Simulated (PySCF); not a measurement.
Structure with atom numbers: `[F:1][c:2]1[n:3][s:4][c:5]2[cH:6][cH:7][cH:8][cH:9][c:10]12` (H(Xn): hydrogen on atom n).

Geometry: GFN2-xTB; GIAO absolute shieldings from PySCF, gas phase, non-relativistic, averaged over equivalent atoms.

At BHandHLYP/pcSseg-1 (197 basis functions, 42 s wall time on 1 thread of an Intel Xeon, shared host):
| atoms | σ (ppm) |
| --- | --- |
| F1 | 281.0 |
| C2 | 15.4 |
| C5 | 17.0 |
| C7 | 49.7 |
| C8 | 54.4 |
| C9 | 55.2 |
| C6 | 58.2 |
| C10 | 58.6 |
| N3 | -27.8 |
| S4 | 227.2 |
| H(C9) | 23.50 |
| H(C6) | 23.81 |
| H(C7) | 24.05 |
| H(C8) | 24.13 |

Predict the values at HCTH407/6-311G** on the same geometry.

Results:


```
atoms  σ at HCTH407/6-311G**  change
   F1                  257.0   -24.0
   C2                   27.5   +12.1
   C5                   32.0   +15.0
   C7                   62.6   +12.9
   C8                   64.6   +10.2
   C9                   67.0   +11.8
   C6                   68.2   +10.0
  C10                   67.7    +9.1
   N3                    6.2   +34.0
   S4                  229.1    +1.9
H(C9)                  23.94   +0.44
H(C6)                  24.13   +0.32
H(C7)                  24.45   +0.40
H(C8)                  24.43   +0.30
```

The largest change is at N3 (pyridine-type nitrogen of an azole). Cost: 212 basis functions, 76 s wall time on 1 thread of an Intel Xeon, shared host. The order of the carbon signals changes between the two levels.
